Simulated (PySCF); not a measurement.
## [Ho(NC)2]+: one run

[Ho(NC)2]+ (singlet in the valence; each metal's 4f electrons, 10 of them, lie in its core potential, out of spins and levels). PySCF 2.14.0, RKS PBE0, Ho lcecp-1-SVP with ECP56, N def2-SVP, C def2-SVP; non-relativistic Hamiltonian with scalar-relativistic core potentials where named; density fitting; no spin-orbit coupling. Purpose: finer grid at the relaxed geometry.

```python
mol = gto.M(atom='''
Ho     0.00000     0.00000    -0.54442
N      1.73016    -0.00000     0.62614
C      2.70494    -0.00000     1.32232
N     -1.73016     0.00000     0.62614
C     -2.70494     0.00000     1.32232''',
    basis={'Ho': 'lcecp-1-SVP', 'N': 'def2-SVP', 'C': 'def2-SVP'},
    ecp={'Ho': 'lcecp-1-SVP'},
    charge=1, spin=0)
mf = dft.RKS(mol, xc='PBE0')
mf.grids.atom_grid = (75, 302)  # f atoms: unpruned, at least (60, 302)
mf = mf.density_fit()  # fitting sets: Ho AutoAux, N def2-universal-JKFIT, C def2-universal-JKFIT
mf.conv_tol = 1e-09; mf.max_cycle = 55
mf.kernel(dm0)  # dm0: converged density of the relaxed state
mf.nuc_grad_method().kernel()
```

Run from Python with OMP_NUM_THREADS=2; the lines above give its settings. Where DIIS fails, smearing, a level shift and second-order steps follow.
It took 7.2 s on 2 threads of Arm Neoverse V2, on a shared host, with gradient, populations and further properties, from an already converged density.

Where do the frontier levels lie, over both spins?

HOMO -12.86 eV, LUMO -8.49 eV. The 4f levels lie in the core potential and are missing.

What are the Mulliken charges and spins?


| atom | charge (e) | spin (e) |
| --- | --- | --- |
| Ho1 | 1.576 | 0.000 |
| N2 | -0.335 | 0.000 |
| C3 | 0.047 | 0.000 |
| N4 | -0.335 | 0.000 |
| C5 | 0.047 | 0.000 |
The spin of the 4f electrons in the core isn't counted.

What forces act on the atoms (eV/Å)?


```
Ho   0.00  0.00  0.00
N    0.01  0.00  0.01
C   -0.02  0.00 -0.01
N   -0.01  0.00  0.01
C    0.02  0.00 -0.01
```
Forces carry noise of the integration grid, about 0.01 to 0.03 eV/Å.

An lcecp potential fixes the number of 4f electrons, so in runs with it no electron can move into or out of that shell.
